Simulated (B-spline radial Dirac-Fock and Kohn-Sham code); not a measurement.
**How the binding energies of Th¹⁵⁺ add up**

System: thorium as Th¹⁵⁺, 1s2 2s2 2p6 3s2 3p6 3d10 4s2 4p6 4d10 4f14 5s2 5p6 5d7; nuclear rms radius 5.7848 fm (A = 232).

Method: Dirac-Fock energy differences between relaxed states, corrected for Breit and QED terms. Computed with an atomic code on a B-spline grid. No correlation. Energies are counted from the vacuum level. Subshells whose hole state is unreliable or did not converge are left out.

All terms are in eV, carry their sign (relaxation lowers the binding energy) and add up to the binding energy; ⟨r⟩ is the mean radius of the orbital in the initial state.

| subshell | −ε (Koopmans) | relaxation | Gaunt | retardation | QED | binding energy | ⟨r⟩ (bohr) |
| --- | --- | --- | --- | --- | --- | --- | --- |
| K | 110702.2 | -94.83 | -491.79 | 47.31 | -236.83 | 109926.1 | 0.014 |
| L1 | 20905.8 | -53.92 | -59.05 | 4.53 | -38.62 | 20758.7 | 0.058 |
| L2 | 20126.6 | -59.54 | -99.89 | 9.74 | -2.61 | 19974.3 | 0.048 |
| L3 | 16689.1 | -53.92 | -64.08 | 15.05 | -4.91 | 16581.2 | 0.057 |
| M1 | 5515.8 | -27.51 | -11.58 | 0.88 | -9.09 | 5468.5 | 0.152 |
| M2 | 5163.1 | -29.02 | -19.69 | 1.59 | -0.88 | 5115.1 | 0.143 |
| M3 | 4367.0 | -25.97 | -12.19 | 3.02 | -1.31 | 4330.5 | 0.161 |
| M5 | 3645.3 | -28.52 | -6.18 | 0.94 | 0.23 | 3611.8 | 0.144 |
| N1 | 1622.7 | -9.39 | -2.67 | 0.21 | -2.40 | 1608.4 | 0.331 |
| N2 | 1463.7 | -9.52 | -4.60 | 0.36 | -0.18 | 1449.8 | 0.330 |
| N3 | 1255.4 | -8.01 | -2.59 | 0.73 | -0.30 | 1245.2 | 0.364 |
| N5 | 960.9 | -7.87 | -0.85 | 0.15 | 0.08 | 952.4 | 0.373 |
| N6 | 624.8 | -8.46 | 0.04 | -0.07 | 0.16 | 616.5 | 0.364 |
| N7 | 615.0 | -8.22 | 0.32 | -0.07 | 0.12 | 607.1 | 0.370 |
| O1 | 558.4 | -1.58 | -0.64 | 0.05 | -0.60 | 555.7 | 0.691 |
| O2 | 493.5 | -1.50 | -1.05 | 0.08 | -0.04 | 491.0 | 0.716 |
| O3 | 442.8 | -1.16 | -0.57 | 0.17 | -0.06 | 441.1 | 0.780 |
| O4,5 | 340.7 | -0.90 | -0.17 | 0.03 | 0.03 | 339.7 | 0.872 |

For the deepest level, K (1s), the Breit terms make up -0.404 % of the binding energy, QED -0.215 % and orbital relaxation -0.086 %.

Spin-orbit splittings: 2p 3393.1 eV, 3p 784.6 eV, 4p 204.5 eV, 4f 9.33 eV, 5p 49.82 eV.

Going to the tabulated ground configuration of the next ion removes an electron from O4,5 (5d), computed at 339.7 eV. NIST lists 336 ± 3 eV as the ionisation energy of this species (theoretical), -3.74 eV from the computed value. Where a p, d or f shell is open in either ion the computed value averages over both j values and all terms, while the table refers to the lowest levels; that difference holds spin-orbit splitting (largest in heavy or highly charged ions), term energies where several electrons share open shells, and correlation, and it can reach 10 % or more.
